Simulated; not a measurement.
The numbers below are computed, except where a source is named.
All-electron atom: the hassium ion Hs4+ in [Rn] 5f14 6d4. Code: a radial shooting solver on a logarithmic mesh with Libxc functionals. Model: non-relativistic Kohn-Sham, LB94 model potential, spin-polarised, spherical densities, point nucleus; open shells are filled with parallel spins first (spin-orbit coupling, left out, can overturn this in heavy ions); relativity is left out, which matters for an element this heavy.

Unscreened Slater integrals over Kohn-Sham orbitals (hartree). They are taken over the spin-up orbitals. Empty in this configuration: 7s.

\begin{tabular}{lr}
integral & value \\ \hline
F0(6d,6d) & 0.52344 \\
F2(6d,6d) & 0.28474 \\
F4(6d,6d) & 0.19296 \\
F0(6d,6p) & 0.57697 \\
F2(6d,6p) & 0.30115 \\
G1(6d,6p) & 0.36420 \\
G3(6d,6p) & 0.22964 \\
F0(6d,5f) & 0.64830 \\
F2(6d,5f) & 0.19277 \\
F4(6d,5f) & 0.095329 \\
G1(6d,5f) & 0.061679 \\
G3(6d,5f) & 0.057163 \\
G5(6d,5f) & 0.046588 \\
F0(6d,6s) & 0.59313 \\
G2(6d,6s) & 0.26026 \\
F0(6d,7s) & 0.39069 \\
G2(6d,7s) & 0.078884 \\
F0(6p,6p) & 0.65844 \\
F2(6p,6p) & 0.36203 \\
F0(6p,5f) & 0.78636 \\
F2(6p,5f) & 0.29159 \\
G2(6p,5f) & 0.11706 \\
G4(6p,5f) & 0.097192 \\
F0(6p,6s) & 0.68554 \\
G1(6p,6s) & 0.47654 \\
F0(6p,7s) & 0.40773 \\
G1(6p,7s) & 0.035197 \\
F0(5f,5f) & 1.1916 \\
F2(5f,5f) & 0.60914 \\
F4(5f,5f) & 0.40629 \\
F6(5f,5f) & 0.30197 \\
F0(5f,6s) & 0.84179 \\
G3(5f,6s) & 0.13419 \\
F0(5f,7s) & 0.43581 \\
G3(5f,7s) & 0.018913 \\
F0(6s,6s) & 0.71741 \\
F0(6s,7s) & 0.41298 \\
G0(6s,7s) & 0.022483 \\
F0(7s,7s) & 0.33865 \\
\end{tabular}

Derived for the open shells (J is the average intra-shell exchange parameter used in DFT+U). 6d: Racah B = F2/49 - 5 F4/441 = 0.003623 hartree, C = 35 F4/441 = 0.01531 hartree, C/B = 4.23, F4/F2 = 0.678, J = (F2 + F4)/14 = 0.03412 hartree.

The calculation behind this needed 0.22 s of wall time on one thread (processor not recorded).
